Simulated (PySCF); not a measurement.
# Ionisation energy of Rf⁷⁹⁺ by level of theory

Rf⁷⁹⁺ [Ar] 3d7 [3d3/2^4 3d5/2^3, M_J = 9/2] → Rf⁸⁰⁺ [Ar] 3d6 [3d3/2^4 3d5/2^2, M_J = 4], as a difference of total energies. All numbers are calculated (PySCF 2.14, the two-component X2C-1e Hamiltonian, in an uncontracted even-tempered set (15 s from 32 bohr⁻², ratio 2.8; 13 p from 42 bohr⁻², ratio 2.8; 8 d from 42 bohr⁻², ratio 2.8; 3 f from 140 bohr⁻², ratio 3)). Correlated levels: [Ne] frozen; the 70 highest virtual spinors dropped. "Screened" scales the spin-orbit matrix elements by Boettger's factors to mimic the two-electron term; Breit and QED terms are absent.

| method | ionisation energy (eV) |
| --- | --- |
| GHF (spin-free) | 10909.5 |
| GMP2 (spin-free) | 10910.5 |
| GHF (screened spin-orbit) | 10782.2 |
| GMP2 (screened spin-orbit) | 10782.4 |

Breit and QED terms and the two-electron picture change are absent.

The spin-free rows relax to the high-spin LS determinant and lack the spin-orbit shift.

The labels give the starting determinants; with spin-orbit coupling the two ends relaxed to ⟨J²⟩ = 24.75, ⟨L²⟩ = 16.98, ⟨S²⟩ = 2.59 and ⟨J²⟩ = 20.00, ⟨L²⟩ = 14.27, ⟨S²⟩ = 2.82.

For comparison: 10780 ± 140 eV (theoretical estimate listed by NIST; NIST Atomic Spectra Database, ionization energies).
